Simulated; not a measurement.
The polonium ion Po25+, 59 electrons, occupied as [Xe] 4f3 6s2 (not the ground configuration). All-electron calculation, Dirac Kohn-Sham, PBE, spin-unpolarised, spherical densities, finite nucleus; open shells are shared between the two j in proportion to 2j + 1; Fermi nuclear charge, rms radius 5.5628 fm. Program: a radial shooting solver on a logarithmic mesh with Libxc functionals.

Normalised radial functions P(r) = r R(r) (large component), r in bohr:

| r | 4f7/2 | 5p1/2 | 5p3/2 |
|---|---|---|---|
| 0.000784 | 0.0000 | 0.0149 | 0.0017 |
| 0.001037 | 0.0000 | 0.0195 | 0.0029 |
| 0.001362 | 0.0000 | 0.0257 | 0.0048 |
| 0.001787 | 0.0000 | 0.0340 | 0.0079 |
| 0.002365 | 0.0000 | 0.0459 | 0.0132 |
| 0.003104 | 0.0000 | 0.0620 | 0.0214 |
| 0.004074 | 0.0000 | 0.0844 | 0.0344 |
| 0.00539 | 0.0000 | 0.1162 | 0.0554 |
| 0.007075 | 0.0001 | 0.1584 | 0.0864 |
| 0.009287 | 0.0002 | 0.2137 | 0.1315 |
| 0.01219 | 0.0005 | 0.2824 | 0.1939 |
| 0.01613 | 0.0013 | 0.3619 | 0.2759 |
| 0.02117 | 0.0035 | 0.4334 | 0.3651 |
| 0.02779 | 0.0090 | 0.4701 | 0.4413 |
| 0.03677 | 0.0230 | 0.4251 | 0.4619 |
| 0.04826 | 0.0546 | 0.2528 | 0.3674 |
| 0.06335 | 0.1226 | -0.0591 | 0.1169 |
| 0.08382 | 0.2616 | -0.4398 | -0.2688 |
| 0.11 | 0.4997 | -0.6521 | -0.5909 |
| 0.1444 | 0.8567 | -0.4548 | -0.5778 |
| 0.1911 | 1.3006 | 0.2054 | -0.0486 |
| 0.2508 | 1.6603 | 0.8357 | 0.6672 |
| 0.3292 | 1.7476 | 0.7515 | 0.8629 |
| 0.4356 | 1.4382 | -0.2497 | 0.0791 |
| 0.5717 | 0.8881 | -1.2775 | -1.0406 |
| 0.7504 | 0.3822 | -1.4228 | -1.4447 |
| 0.9929 | 0.0980 | -0.7813 | -0.9205 |
| 1.303 | 0.0139 | -0.2219 | -0.3002 |
| 1.711 | 0.0009 | -0.0286 | -0.0450 |
| 2.263 | 0.0000 | -0.0012 | -0.0023 |
| 2.971 | 0.0000 | 0.0000 | 0.0000 |

4f7/2: eigenvalue -1005.9 eV, 0 radial nodes, <r> = 0.365 bohr, 90 % of the charge inside 0.553 bohr. 5p1/2: eigenvalue -771.53 eV, 3 radial nodes at r = 0.0606, 0.177, 0.411 bohr, <r> = 0.686 bohr, 90 % of the charge inside 0.961 bohr. 5p3/2: eigenvalue -720.87 eV, 3 radial nodes at r = 0.0694, 0.195, 0.444 bohr, <r> = 0.731 bohr, 90 % of the charge inside 1.02 bohr.

Timing: the run behind this took 0.17 s of wall time on one thread (processor not recorded).
